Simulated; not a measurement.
# Cost against result

Saddle point of C$_{2}$H$_{4}$BrF, singlet (C₂H₄BrF (FCCBr) → C₂H₃F (C=CF) + HBr; bonds formed: Br1–H8; bonds broken: Br1–C2, C5–H8), PBE0-D4/def2-TZVP structure:

| atom | x (Å) | y (Å) | z (Å) |
| --- | --- | --- | --- |
| Br1 | 0.1428 | -2.3244 | -0.6189 |
| C2 | -0.4486 | 0.3037 | -0.5620 |
| H3 | 0.0235 | 0.4343 | -1.5270 |
| H4 | -1.4851 | 0.0002 | -0.5287 |
| C5 | 0.2391 | 0.5300 | 0.6196 |
| F6 | 1.4646 | 1.0820 | 0.5560 |
| H7 | -0.2745 | 0.7153 | 1.5590 |
| H8 | 0.3384 | -0.7411 | 0.5019 |

Barriers are electronic and count from the start structure reached by relaxing down the imaginary mode.

Computed with an electronic-structure code (basis: as named in each row); correlated methods freeze the cores. Filled d shells of the heavier atoms are correlated. The def2 sets are not built for correlating such inner shells, so the correlated values are less sure here. B3LYP uses VWN-RPA correlation. Extrapolation: Hartree–Fock as exp(−7.88 √X), correlation as X^−2.97.

Times are rough, for one single point on 4 threads of a shared host (Arm Neoverse V1).

The estimate by CCSD(T) at an estimated basis limit (MP2 extrapolated from triple and quadruple zeta, plus CCSD(T) − MP2 in triple zeta) is 2.871 eV.

```
      method       basis  time (s)  barrier (eV)  method less estimate
          HF      STO-3G   under 1         5.966                 3.096
      PBE-D4      STO-3G   under 1         3.859                 0.989
       SPW92    def2-SVP   under 1         2.340                -0.530
      PBE-D4    def2-SVP   under 1         2.378                -0.493
    B3LYP-D4       6-31G   under 1         2.629                -0.242
       SPW92  def2-TZVPP   under 1         2.332                -0.539
     PBE0-D4    def2-SVP   under 1         2.701                -0.169
      PBE-D4  def2-TZVPP         1         2.369                -0.502
     BLYP-D4  def2-TZVPP         1         2.310                -0.561
    B3LYP-D4  def2-TZVPP         2         2.565                -0.305
    BHLYP-D4  def2-TZVPP         2         2.863                -0.007
     PBE0-D4  def2-TZVPP         2         2.673                -0.198
CAM-B3LYP-D4  def2-TZVPP         2         2.771                -0.099
   r2SCAN-D4  def2-TZVPP         3         2.514                -0.356
  r2SCAN0-D4  def2-TZVPP         3         2.737                -0.134
      B2PLYP  def2-TZVPP         4         2.735                -0.136
    PBE-QIDH  def2-TZVPP         4         2.936                 0.065
     wB97M-V    def2-SVP         4         2.862                -0.008
  RPA on PBE  def2-TZVPP         5         2.858                -0.012
     CCSD(T)    def2-SVP         5         3.003                 0.133
     wB97X-V  def2-TZVPP         6         2.924                 0.053
      B97M-V  def2-TZVPP         7         2.638                -0.233
     wB97M-V  def2-TZVPP         7         2.809                -0.062
         MP2  def2-QZVPP        15         3.024                 0.153
     CCSD(T)  def2-TZVPP        94         2.933                 0.063
```

All methods are single points on the PBE0-D4 structures.

The T1 diagnostic stays at or below 0.023.
